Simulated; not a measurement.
The thorium ion Th+, configuration [Rn] 6d2 7s1 (not the ground configuration).

Calculated with a radial shooting solver on a logarithmic mesh with Libxc functionals: scalar-relativistic Kohn-Sham, r2SCAN, spin-polarised, spherical densities, finite nucleus; open shells are filled with parallel spins first (spin-orbit coupling, left out, can overturn this in heavy ions); meta-GGA in the generalised Kohn-Sham scheme; Fermi nuclear charge, rms radius 5.7848 fm.

Energy parts (hartree):
part                       energy
total                 -26436.4167
kinetic                30783.3216
electron-nucleus      -66619.0651
Hartree                 9853.0114
exchange-correlation    -453.6845

Orbitals (lengths in bohr, moments of r in powers of bohr; r(90%) holds 90 % of the orbital's charge):
orbital  occ.  eigenvalue (hartree)   <1/r>      <r^2>  r(90%)
1s down     1             -4043.988   117.9  0.0002786  0.0261
1s up       1             -4043.988   117.9  0.0002786  0.0261
2s up       1             -751.4128   27.80   0.004173  0.0924
2s down     1             -751.4109   27.80   0.004173  0.0924
2p up       3             -629.1450   23.49   0.003690  0.0897
2p down     3             -629.1435   23.49   0.003690  0.0897
3s up       1             -189.0262   10.28    0.02669   0.224
3s down     1             -189.0257   10.28    0.02669   0.224
3p up       3             -154.7561   9.053    0.02841   0.234
3p down     3             -154.7555   9.053    0.02841   0.234
3d up       5             -123.8567   8.411    0.02365   0.220
3d down     5             -123.8554   8.411    0.02365   0.220
4s up       1             -48.00254   4.468     0.1240   0.474
4s down     1             -48.00108   4.468     0.1240   0.474
4p up       3             -36.75427   3.958     0.1439   0.514
4p down     3             -36.75300   3.957     0.1439   0.514
4d up       5             -25.00148   3.571     0.1580   0.548
4d down     5             -24.99986   3.571     0.1580   0.548
4f up       7             -12.43977   3.219     0.1611   0.576
4f down     7             -12.43792   3.219     0.1611   0.576
5s up       1             -10.78163   1.985     0.5461   0.987
5s down     1             -10.77618   1.985     0.5462   0.987
5p up       3              -7.35943   1.721     0.6918    1.12
5p down     3              -7.35428   1.721     0.6921    1.12
5d up       5              -3.62120   1.421     0.9803    1.35
5d down     5              -3.61622   1.420     0.9800    1.35
6s up       1              -1.94236  0.8475      2.690    2.21
6s down     1              -1.93038  0.8543      2.645    2.18
6p up       3              -1.11397  0.6799      4.049    2.74
6p down     3              -1.07909  0.6961      3.853    2.66
7s up       1              -0.37591  0.3406      15.40    5.29
6d up       2              -0.34088  0.4364      9.746    4.38
6d down     0              -0.24426  0.4593      9.405    4.36

The highest occupied level is 6d up at -9.276 eV. The electron density at the nucleus is 5.726e+06 e/bohr^3 (large components only). The spin density at the nucleus is 160.5 e/bohr^3 (1s 0.9, 2s -0.8, 3s 0.2, 4s 1.4, 5s -0.2, 6s -20.8, 7s 179.7). Spin moment in Bohr magnetons: 3. The density falls to 0.001 e/bohr^3 at r = 4.91 bohr.

Time and hardware: the calculation behind this took 0.31 s of wall time on one thread (processor not recorded).
